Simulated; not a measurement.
Species: No93+. Configuration: [He] 2s2 2p5.

All-electron calculation, Dirac Kohn-Sham, PBE, spin-unpolarised, spherical densities, finite nucleus; open shells fill j = l - 1/2 first; Fermi nuclear charge, rms radius 5.9 fm (estimated from 0.836 A^(1/3) + 0.57 fm). Program: a radial shooting solver on a logarithmic mesh with Libxc functionals.

Energy parts (eV):
| part | energy |
|---|---|
| total | -601452.96 |
| kinetic | 861659.74 |
| electron-nucleus | -1486848.03 |
| Hartree | 29273.16 |
| exchange-correlation | -5537.83 |

Orbitals (lengths in bohr, moments of r in powers of bohr; <r^-3> diverges for s and p1/2):
\begin{tabular}{lrrrrrr}
orbital & occ. & eigenvalue (eV) & <1/r> & <r^2> & <r^-3> & small-component weight \\ \hline
1s1/2 & 2 & -160649.6 & 149.6 & 0.0001924 & - & 1.63e-01 \\
2s1/2 & 2 & -39431.26 & 39.51 & 0.002696 & - & 4.04e-02 \\
2p1/2 & 2 & -38771.05 & 39.56 & 0.001792 & - & 4.05e-02 \\
2p3/2 & 3 & -32019.11 & 26.24 & 0.002863 & 54310 & 3.30e-02 \\
3s1/2 & 0 & -16246.47 & 15.49 & 0.01540 & - & 1.64e-02 \\
3p1/2 & 0 & -16024.75 & 15.44 & 0.01334 & - & 1.63e-02 \\
3p3/2 & 0 & -14100.24 & 11.66 & 0.01759 & 17410 & 1.43e-02 \\
\end{tabular}

The highest occupied level is 2p3/2 at -32019 eV. Summed over all electrons, <r^2> = 0.01795 bohr^2, which gives a Langevin (diamagnetic) susceptibility term of -0.0142 x 10^-6 cm^3/mol. For comparison, the ionisation energy in NIST's Atomic Spectra Database is 32200 eV (theoretical). In exact Kohn-Sham theory the highest level is minus the ionisation energy, but local and semilocal functionals leave it too shallow, through self-interaction and a potential that decays too fast; potentials with the right tail come closer.

Beside tabulated values, note that spin-unpolarised runs miss the spin-polarisation part of the exchange energy of open shells.

Time and hardware: the calculation behind this took 0.05 s (wall time) on one thread (processor not recorded).
